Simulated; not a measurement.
Results of a calculation; reference values are marked as such.
How relativity changes the ionisation of the nobelium ion No2+ ([Rn] 5f14) to No3+ ([Rn] 5f13). Spin-unpolarised spherical Kohn-Sham, LDA (Slater exchange, Perdew-Wang correlation), point nucleus unless stated (finite: rms radius 5.8989 fm), a radial shooting solver on a logarithmic mesh with Libxc functionals. A level marked "c x" has the speed of light scaled by that factor and shares open shells by 2j + 1; other Dirac levels either fill j = l - 1/2 first or share by 2j + 1.

level                               E(No2+) (hartree)  E(No3+) (hartree)  IE (eV)   HOMO  <r> HOMO (bohr)
non-rel.                                  -32782.6364        -32781.2583   37.499     5f           0.9697
scalar-rel.                               -36574.1252        -36573.0600   28.986     5f            1.048
scalar-rel., finite nucleus               -36523.5168        -36522.4508   29.007     5f            1.048
Dirac, 2j+1 shares                        -36793.3839        -36792.3327   28.606  5f7/2            1.073
Dirac, low j first                        -36793.3839        -36792.3716   27.547  5f7/2            1.073
Dirac, 2j+1 shares, finite nucleus        -36741.2712        -36740.2190   28.631  5f7/2            1.073
Dirac, c x 5                              -32898.8473        -32897.4826   37.135  5f7/2           0.9727
Dirac, c x 100                            -32782.9240        -32781.5459   37.498  5f7/2           0.9697

NIST Atomic Spectra Database: 25.8 eV (semi-empirical). The relativistic part of the total energy of No2+ is -3959 hartree (Dirac, 2j+1 shares, finite nucleus), 12 % of the non-relativistic value. Spin polarisation and multiplet splitting of open shells are left out at every level.

Beside tabulated values, note that relativity, absent from the non-relativistic runs, is large for the heavy elements, and spin-unpolarised runs miss the spin-polarisation part of the exchange energy of open shells, and scalar-relativistic runs lack spin-orbit coupling.

Cost: 16 timed runs behind this needed 0.16 to 0.39 s of wall time each (median 0.29 s), on one thread (processor not recorded).
